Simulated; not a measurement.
Problem. The mean radii <r> (bohr) of the occupied orbitals of an atom or ion are listed with their occupations. All-electron calculation, non-relativistic Kohn-Sham, PBE, spin-polarised, spherical densities, point nucleus. Program: a radial shooting solver on a logarithmic mesh with Libxc functionals.

| orbital | occ. | <r> |
|---|---|---|
| 1s up | 1 | 0.01680 |
| 1s down | 1 | 0.01680 |
| 2s up | 1 | 0.07038 |
| 2s down | 1 | 0.07038 |
| 2p up | 3 | 0.05937 |
| 2p down | 3 | 0.05936 |
| 3s up | 1 | 0.1735 |
| 3s down | 1 | 0.1735 |
| 3p up | 3 | 0.1645 |
| 3p down | 3 | 0.1645 |
| 3d up | 5 | 0.1426 |
| 3d down | 5 | 0.1426 |
| 4s up | 1 | 0.3435 |
| 4s down | 1 | 0.3438 |
| 4p up | 3 | 0.3392 |
| 4p down | 3 | 0.3395 |
| 4d up | 5 | 0.3267 |
| 4d down | 2 | 0.3270 |

Name the element and its charge. Open shells, if any, are filled with parallel spins first.

Solution. Z = 90, thorium, charge +47: Th47+ in [Kr] 4d7. The 1s radius gives Z: for a bare nucleus <r> = 1.5/Z, 0.01667 bohr for Z = 90, and screening makes it slightly larger (0.01680 here). The occupations add up to 43, and the charge is Z minus that.

Time and hardware: the calculation behind this took 0.14 s on one thread (processor not recorded).
